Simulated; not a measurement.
Kinetic energies: the exact non-interacting value of the Kohn-Sham orbitals and orbital-free approximations, as 100 (|E| - |E exact|)/|E exact|, negative where the magnitude is too small. Species: Zr4+ [Kr]; Rf2+ [Rn] 5f14 7s2; Ra20+ [Xe] 4f14; Er57+ [Ne] 3s1. Calculated with a radial shooting solver on a logarithmic mesh with Libxc functionals: non-relativistic Kohn-Sham, r2SCAN, spin-polarised, spherical densities, point nucleus; meta-GGA in the generalised Kohn-Sham scheme. Every spin shell is full or empty, so the densities are truly spherical. Functionals are evaluated on that one density, not self-consistently.

functional          Zr4+     Rf2+    Ra20+    Er57+
exact (hartree)  3536.42  34335.2  22954.2  8867.79
Thomas-Fermi       -5.65    -4.22    -4.49    -6.20
von Weizsacker    -55.16   -67.59   -65.43   -45.78
TF + vW           +39.19   +28.19   +30.07   +48.02
TF + vW/9          -0.67    -0.62    -0.65    -0.17
TF + vW/5          +3.32    +2.26    +2.42    +4.64
LC94               +0.09    +0.05    +0.04    +0.50
APBEK              +0.15    +0.06    +0.06    +0.57
revAPBEK           +0.36    +0.18    +0.19    +0.87
Perdew 92          -0.66    -0.62    -0.65    -0.16
Thakkar            -0.47    -0.83    -0.78    +0.12
Pearson            -0.98    -0.75    -0.80    -1.00
LKT               +21.00   +14.44   +15.52   +27.29
PG1               +16.57   +11.23   +12.10   +22.16
DePristo-Kress     -0.04    -0.19    -0.18    +0.46
Ernzerhof          -0.35    -0.44    -0.45    +0.50

Cost: 4 timed runs behind this needed 0.08 to 0.32 s of wall time each, on one thread (processor not recorded).
